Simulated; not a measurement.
Values are calculated unless marked as measured or tabulated.
Task: Numerical settings for the radon ion Rn+, [Hg] 6p5. Code: a radial shooting solver on a logarithmic mesh with Libxc functionals. Model: Dirac Kohn-Sham, PBE, spin-unpolarised, spherical densities, finite nucleus; open shells fill j = l - 1/2 first; Fermi nuclear charge, rms radius 5.6915 fm. The defaults (mesh step 0.008 in ln r, mesh end at 40 bohr or more with all orbitals vanishing there, Anderson mixing 0.5 over 9 steps, residual threshold near 1e-9 with the energy settled to 1e-9 hartree or 1e-11 of itself, here a cap of 61 iterations) give E = -23611.596 hartree and 6p3/2 at -14.748 eV in 14 iterations. Times are rough (one thread of a shared host). One setting is changed at a time: mesh step in ln r 0.02; mesh step in ln r 0.03; mesh step in ln r 0.05; mesh end (bohr) 1; mesh end (bohr) 12; residual threshold 0.01; residual threshold 1e-05; mixing 0.2; linear mixing, mixing 0.2; linear mixing, mixing 1; mixing history 20; iteration cap 5. Which runs fail to converge, and which converge to a wrong energy?

Result: Not converged within the cap: linear mixing, mixing 0.2; linear mixing, mixing 1; iteration cap 5. Settled on a wrong energy, with an occupied level pushed above zero by the early mesh end: mesh end (bohr) 1 (+423 hartree). Apart from these: no run marked as converged misses the energy by more than 1 mhartree.

Cost: 13 timed runs behind this (4 unconverged or failed) lasted 0.08 to 6 s of wall time each (median 0.3 s), on one thread of Intel Xeon Platinum 8488C. The machines were shared, so the times are rough.
